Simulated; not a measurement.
Consider the redistribution: `[SiH3][CH2][GeH2][Cl]` + `CC#C[SiH2]Cl` → `[SiH3]C#C[SiH2]Cl` + `C[CH2][GeH2][Cl]`.

Program: an electronic-structure code. Geometries: PBE0-D4/def2-TZVP. ΔE: electronic, gas phase. CCSD(T)/CBS is the MP2 limit (def2-TZVPP, def2-QZVPP) plus CCSD(T) − MP2 in def2-TZVPP, frozen cores. This one scheme is used for every species. DFT in def2-TZVPP. B3LYP here is the variant with VWN-RPA as its local correlation; programs differ in this. For Ge outer-core shells are correlated without core-valence functions, which leaves a few kJ/mol of doubt a bond. Scalar relativity is left out up to krypton. Each species was taken in one conformer, which may not be the lowest.

```tsv
level	ΔE (kJ/mol)
r2SCAN-D4	6.7
PBE0-D4	9.4
B3LYP-D4	3.6
MP2/def2-TZVPP	1.4
SCS-MP2/def2-TZVPP	-1.9
HF/def2-QZVPP	-0.5
SCS-MP2/def2-QZVPP	-1.9
CCSD/CBS(def2)	0.4
```

Question: What does CCSD(T)/CBS give? (Best estimate.)

Answer: Computed: +0.3 kJ/mol. The listed levels differ from it by 6.4, 9.1, 3.3, 1.1, -2.2, -0.8, -2.2, 0.1 kJ/mol.

Largest T1 diagnostic among the species: 0.012.

CCSD(T)/CBS has its own doubt, a few kJ/mol and more with outer-core shells, so smaller differences from it don't rank the levels.

Wall-clock times of runs on species here (10 to 11 atoms): PBE0-D4/def2-TZVPP single point (4 runs), 2.8 to 7 s each; PBE0-D4/def2-TZVP vibrational analysis (2 runs), 2.3 to 5.9 min each. They ran on 2 to 4 threads of Arm Neoverse V1 (where recorded). Some hosts were shared, and the program was a development build.
